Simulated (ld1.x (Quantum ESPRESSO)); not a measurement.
# Sm (Z = 62): ultrasoft pseudisation with PBE, non-relativistic reference atom.

- Element: samarium (Sm)
- Generator: ld1.x (Quantum ESPRESSO) 7.5
- Type: ultrasoft
- Functional: PBE
- Relativity: non-relativistic
- Frozen core: [Kr] 4d10
- Valence charge: 16
- Reference configuration: 4f6 5s2 5p6 5d0 6s1 6p1
- Partial waves: 5s (bound): rcut 2.00, rcutus 2.80 bohr; 6s (bound): rcut 2.00, rcutus 2.80 bohr; 5p (bound): rcut 2.55, rcutus 3.10 bohr; 6p (bound): rcut 2.55, rcutus 3.10 bohr; 5d (bound, empty): rcut 3.00, rcutus 3.35 bohr; 5d channel at 1.15 Ry: rcut 3.00, rcutus 3.35 bohr; 4f (bound): rcut 1.20, rcutus 1.30 bohr; 4f channel at 0.55 Ry: rcut 1.20, rcutus 1.30 bohr
- Local potential: all-electron potential smoothed inside 2.55 bohr (lloc = -1)
- Core correction: Bessel-smoothed model core inside 0.85 bohr
- Augmentation charge: PSQ, inside the norm-conserving radii

All-electron outer shells of the reference configuration (PBE, non-relativistic, ld1.x):

```csv
shell,level (eV),outermost node (bohr),outermost maximum (bohr)
4p,-237.64,0.31,0.58
4d,-132.24,0.28,0.59
5s,-39.37,0.73,1.35
5p,-23.76,0.75,1.47
4f,-6.81,–,0.60
6s,-3.94,1.81,3.90
5d,-3.14,0.83,2.06
6p,-1.83,2.09,4.94
```

Q: Does the generator finish with these settings?

A: Yes, a potential is produced and its reference levels are reproduced.

Q: Is the overlap operator S = 1 + Σ q|β⟩⟨β| positive definite (Bessel basis up to 400 Ry)?

A: No: its lowest eigenvalue is -33.591, in the d channel, so the generalised eigenproblem breaks down once the basis is large enough.

Its largest configuration-test error is -26 meV (4f6 5s2 5p6 5d0 6s0 6p0). Test run stopped at test 4 of 7 (negative rho).

The ghost test of this file was not conclusive. Its overlap operator is not positive definite in a basis up to 400 Ry (lowest eigenvalue p -1.39, d -33.59), so the file is unfit for use: the generalised eigenproblem breaks down once the basis is large enough, and its test numbers describe a broken file.

The run behind this needed 1.3 s on one thread (processor not recorded).
